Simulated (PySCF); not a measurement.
Species: C₈H₁₂NP.
Z-matrix (Å and degrees, GFN2-xTB geometry), rows numbered from 1:
```
C 
C   1  1.5284
C   2  1.4970  1  110.93
C   3  1.3638  2  124.56  1    99.39
N   4  1.3581  3  113.80  2  -177.79
C   5  1.4246  4  123.66  3  -178.48
C   6  1.4996  5  119.00  4  -127.15
C   7  1.4980  6   60.07  5   108.49
C   5  1.3533  4  112.74  3    -0.07
P   9  1.7142  5  114.05  4     0.26
H   1  1.0878  2  110.60  3   178.59
H   1  1.0882  2  110.41  3   -61.06
H   1  1.0883  2  109.85  3    58.50
H   2  1.0932  1  109.64  3   121.04
H   2  1.0924  1  108.96  3  -120.71
H   4  1.0762  3  127.08  2     2.76
H   6  1.0872  5  113.53  4    87.55
H   7  1.0792  6  117.54  8  -107.68
H   7  1.0790  6  118.30  8   109.04
H   8  1.0789  6  118.31  7  -108.99
H   8  1.0794  6  117.51  7   107.71
H   9  1.0757  5  118.88  4  -179.58
```

NICS is the negative of the GIAO shielding at a point without a nucleus: at the ring centre (0) and 1 Å above and below it (1); zz is the component along the ring normal. Level: GIAO PBE0/pcSseg-1 (PySCF, non-relativistic, gas phase) on the GFN2-xTB geometry, one conformer.

Ring bond lengths (Å), with Mayer bond orders in brackets: C3–C4 1.364 (1.50), C4–N5 1.358 (1.09), N5–C9 1.353 (1.20), C9–P10 1.714 (1.44), P10–C3 1.773 (1.22); C6–C7 1.500 (0.97), C7–C8 1.498 (0.98), C8–C6 1.500 (0.96).

Task: Give the NICS values of each ring in ppm.

Result: 
| ring | type | NICS(0) | NICS(1), two faces | NICS(1)zz, two faces | rms pucker (Å) | centre to ring atoms, mean (Å) |
| --- | --- | --- | --- | --- | --- | --- |
| C3–C4–N5–C9–P10 | 5-membered ring with N and P; formal bonds all aromatic | -12.3 | -10.6 / -11.1 | -25.7 / -25.4 | 0.00 | 1.28 |
| C6–C7–C8 | 3-membered carbocycle; formal bonds all single | -41.6 | -7.5 / -9.0 | -16.5 / -24.0 | 0.00 | 0.87 |

Task: What do they say, and how far can they be read as aromaticity?

Result: 
- C3–C4–N5–C9–P10: mean NICS(1)zz -25.6 ppm, shielded.
- C6–C7–C8: mean NICS(1)zz -20.2 ppm, shielded. C6, C7, C8 have four or more neighbours, so the value isn't read as a sign of a π ring current. The two faces differ by 7.5 ppm, so no symmetry operation interchanges them. NICS(0) lies 33 ppm below the mean NICS(1).

Task: And the bond-length index? HOMA takes Krygowski's 1993 parameters.

Result: 
- C3–C4–N5–C9–P10: HOMA 0.81; the largest term is that of P10–C3, α(R − Ropt)² = 0.67.

Task: How shielded are the nuclei of the rings and their hydrogens (means over atoms taken as equivalent)?

Result: 
```tsv
atoms	environment	σ isotropic (ppm)
C3	substituted aromatic carbon	25.8
C4	aromatic CH next to a ring nitrogen	54.6
N5	pyrrole-type nitrogen	59.5
C6	sp3 carbon bound to nitrogen	153.3
C7 (×2)	three-membered-ring carbon	177.4
C9	aromatic CH next to a ring nitrogen	26.2
P10	phosphorus bonded to 2 C	198.5
H16	aromatic hydrogen	24.36
H17	methine hydrogen	28.26
H18 (×2)	methylene hydrogen	30.70
H19 (×2)	methylene hydrogen	30.81
H22	aromatic hydrogen	23.67
```

On one thread, Arm Neoverse V1 (shared host), this took 61 s. This is the whole shielding run at PBE0/pcSseg-1, SCF included.
